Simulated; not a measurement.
Reactions of C2H8BGa, SMILES `C[BH][GaH][CH3]`.

Program: an electronic-structure code. Geometries: PBE0-D4/def2-TZVP. ΔE: electronic, gas phase. CCSD(T)/CBS adds triple-zeta CCSD(T) − MP2 to the extrapolated MP2 energy (def2 sets, frozen cores). This one scheme is used for every species. DFT in def2-TZVPP. B3LYP here is the variant with VWN-RPA as its local correlation; programs differ in this. Elements past krypton have def2 core potentials. For As, Ga, I outer-core shells are correlated without core-valence functions, which leaves a few kJ/mol of doubt a bond. Scalar relativity is left out up to krypton. Each species was taken in one conformer, which may not be the lowest.

```csv
reaction,B3LYP-D4 (kJ/mol),B2PLYP (kJ/mol),CCSD/CBS(def2) (kJ/mol),CCSD(T)/CBS(def2) (kJ/mol)
`C[BH][GaH][CH3]` + `[SiH3]BCl` → `CBB([SiH3])Cl` + `[CH3][GaH2]`,-16,-13,-9,-9
`C[BH][GaH][CH3]` + `O[AsH][SiH3]` → `CO[AsH][SiH3]` + `[BH2][GaH][CH3]`,94,95,97,98
`C[BH][GaH][CH3]` + HCl → `[CH3][GaH][Cl]` + `BC`,-156,-161,-155,-152
`C[BH][GaH][CH3]` + `C=C(N)I` → `C=C(I)NC` + `[BH2][GaH][CH3]`,66,67,67,66
```

Largest T1 diagnostic: 0.014, for `[SiH3]BCl`.

Wall times of runs on species here (2 to 12 atoms): PBE0-D4/def2-TZVPP single point (12 runs), 0.2 to 8 s each on 2 to 4 threads; PBE0-D4/def2-TZVP vibrational analysis (9 runs), 1.5 s to 13 min each on 2 threads. They ran on various AMD EPYC, Arm Neoverse and Intel Xeon processors (where recorded). Some hosts were shared, and the program was a development build.
